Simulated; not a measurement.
Br5+, 30 electrons, occupied as [Ne] 3s2 3p5 3d10 4s2 5s1 (not the ground configuration).

Method: Dirac Kohn-Sham, HCTH/407, spin-unpolarised, spherical densities, finite nucleus; open shells are shared between the two j in proportion to 2j + 1; Fermi nuclear charge, rms radius 4.1629 fm; computed with a radial shooting solver on a logarithmic mesh with Libxc functionals.

Energy parts (eV):
total: -70581.778
kinetic: 72373.614
electron-nucleus: -167749.934
Hartree: 27261.791
exchange-correlation: -2467.250

Orbitals (lengths in bohr, moments of r in powers of bohr; r(90%) holds 90 % of the orbital's charge):
orbital     occ.  eigenvalue (eV)  r(90%)       <r^4>   <1/r>      <r>  small-component weight
1s1/2          2        -13412.62  0.0765  0.00001563   35.64  0.04277                1.61e-02
2s1/2          2        -1834.099   0.293    0.003090   7.961   0.1892                3.19e-03
2p1/2          2        -1663.761   0.266    0.002121   7.931   0.1625                3.18e-03
2p3/2          4        -1616.130   0.271    0.002293   7.671   0.1664                3.11e-03
3s1/2          2        -332.7536   0.809      0.1826   2.637   0.5449                7.85e-04
3p1/2    1.66667        -272.8810   0.833      0.2040   2.527   0.5475                7.37e-04
3p3/2    3.33333        -265.8092   0.847      0.2184   2.466   0.5573                7.18e-04
3d3/2          4        -161.3866   0.910      0.2962   2.237   0.5599                6.09e-04
3d5/2          6        -160.2135   0.915      0.3029   2.221   0.5633                6.04e-04
4s1/2          2         -90.3483    2.01       7.071  0.9688    1.397                1.78e-04
5s1/2          1         -40.3620    4.02       114.8  0.4693    2.867                6.41e-05

The highest occupied level is 5s1/2 at -40.362 eV. The density falls to 0.001 e/bohr^3 at r = 3.95 bohr.

Cost: the run behind this took 0.17 s of wall time on one thread (processor not recorded).
